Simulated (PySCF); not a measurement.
Species: C5H7F3.
Numbering: `[CH2:1]=[CH:2][CH2:3][CH2:4][C:5]([F:6])([F:7])[F:8]` (hydrogens: H9, H10 on C1; H11 on C2; H12, H13 on C3; H14, H15 on C4)

Cartesian coordinates in Å at the GFN2-xTB level; atoms count from 1:
```
atom  x, y, z in Å
C1    -2.6164   -0.0828   -0.2449
C2    -1.5661   -0.3806    0.4947
C3    -0.2872    0.3981    0.4960
C4     0.8768   -0.4869    0.0357
C5     2.1823    0.2782    0.0413
F6     2.5106    0.7277    1.2626
F7     2.1568    1.3512   -0.7639
F8     3.2115   -0.4807   -0.3718
H9    -3.5172   -0.6710   -0.2190
H10   -2.6218    0.7682   -0.9059
H11   -1.5820   -1.2406    1.1510
H12   -0.0814    0.7566    1.5083
H13   -0.3731    1.2623   -0.1647
H14    0.7068   -0.8451   -0.9813
H15    0.9959   -1.3467    0.6977
```

The closed-shell SCF was solved with PySCF and density fitting under several settings on one GFN2-xTB geometry (grid level 2 and gas phase unless stated).

```
                                                                                               settings  basis functions  SCF cycles     E (Eh)  HOMO (eV)  LUMO (eV)  dipole (D)
                                                                                          PBE0/pcSseg-1              171          13  -493.7086      -7.87       0.13        2.26
                                                                                         PBE0/def2-SVPD              225          13  -493.4138      -7.89       0.01        2.36
                                                                                         B97-D/pcSseg-1              171          16  -493.9260      -6.62      -0.81        2.10
KT3/6-311G**, damping 0.2 at the start, DIIS from the seventh cycle, fitting basis def2-universal-jkfit              186          18  -501.1206      -6.57      -0.72        2.04
```

Estimate the row for these settings: PBE/pcSseg-1, level shift 0.1 Eh.

```csv
settings,basis functions,SCF cycles,E (Eh),HOMO (eV),LUMO (eV),dipole (D)
"PBE/pcSseg-1, level shift 0.1 Eh",171,10,-493.6892,-6.68,-0.91,2.04
```

Over all rows, what range does the HOMO–LUMO gap span?

From 5.77 eV (PBE/pcSseg-1, level shift 0.1 Eh) to 8.00 eV (PBE0/pcSseg-1). The functional of the narrowest has no exact exchange, that of the widest 25 % exact exchange.

Compare two rows with the functional PBE0: PBE0/pcSseg-1 and PBE0/def2-SVPD. Which energy is lower, and by how much?

PBE0/pcSseg-1 (171 functions) lies 0.2948 Eh or 185 kcal/mol below PBE0/def2-SVPD (225 functions). The smaller set gives the lower energy; the two sets aren't nested, so the variational bound doesn't order them by size.

B97-D ran without the empirical dispersion term, which would shift the total energy alone. Cycle counts include a coarse-grid stage where the run had one. All basis functions are spherical, in the Pople sets too. KT3 was designed for NMR shieldings or shifts; total energies of different functionals aren't comparable.

One conformer stands for the species.

Wall times with 15 atoms in the input: PBE/pcSseg-1 NMR shielding, 27 s; B97-D/pcSseg-1 NMR shielding, 31 s; TDDFT PBE0/def2-SVPD, 34 s; PBE0/pcSseg-1 NMR shielding, 36 s; KT3/6-311G** NMR shielding, 38 s. They ran on one thread of Arm Neoverse V1 (where recorded). The times give a sense of scale, and aren't a controlled comparison. Some hosts were shared with other jobs, which can slow a run.
